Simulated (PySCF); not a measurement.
CH3Cd, charge +1, singlet, at a GFN2-xTB geometry (such geometries of metal compounds can be far from the true shape) (core potentials on Cd); PySCF with M062X/def2-TZVP.

Starting point, a job that works:

Here is a job for PySCF.
```python
from pyscf import gto, scf, dft

mol = gto.Mole()
mol.atom = '''
    Cd   -0.24990741   -0.15685804   -0.19594938
    C     1.26333355    0.79294976    0.99056455
    H     1.79956127   -0.02050473    1.49205259
    H     0.72593198    1.44551340    1.68777248
    H     1.89006125    1.34647864    0.28235779
'''
mol.basis = 'def2-tzvp'
mol.ecp = {'Cd': 'def2-tzvp'}
mol.charge = 1
mol.verbose = 4
mol.build()

mf = dft.RKS(mol)
mf.xc = 'm062x'
mf.kernel()
mf.analyze()
```

It converges to -207.29120 Eh.

Edit:
```diff
 mf = dft.RKS(mol)
-mf.xc = 'm062x'
+mf0 = mf
+mf = mf0.density_fit(auxbasis='def2-universal-jkfit')
+mf0.xc = 'm062x'
 mf.kernel()
```

What does the program do after this edit?

xc was set on the first object after density_fit() had made a second one. The run ends without an error, but with the wrong result: -206.70772 Eh against -207.29120 Eh for the correct input (366.1 kcal/mol). Signs: functional in use LDA,VWN in place of m062x.

Edit:
```diff
 '''
-mol.basis = 'def2-tzvp'
-mol.ecp = {'Cd': 'def2-tzvp'}
+mol.basis = '6-311g**'
 mol.charge = 1
```

What does the program do after this edit?

6-311G** has no functions for one of the elements. The program stops before any SCF cycle: `pyscf.lib.exceptions.BasisNotFoundError: Basis set not found for Cd in 6-311g**`.

Edit:
```diff
-    H     1.89006125    1.34647864    0.28235779
+H     1,89006125    1.34647864    0.28235779
 '''
```

Predict the outcome of the edited job.

A coordinate of atom 5 has a decimal comma. The run doesn't converge: `SCF not converged.`.

Edit:
```diff
 mf = dft.RKS(mol)
-mf.xc = 'm062x'
+mf.xc = 'm026x'
 mf.kernel()
```

Predict the outcome of the edited job.

The functional is misspelt as m026x. The program stops before any SCF cycle: `KeyError: "LibXCFunctional: name 'M026X' not found."`.
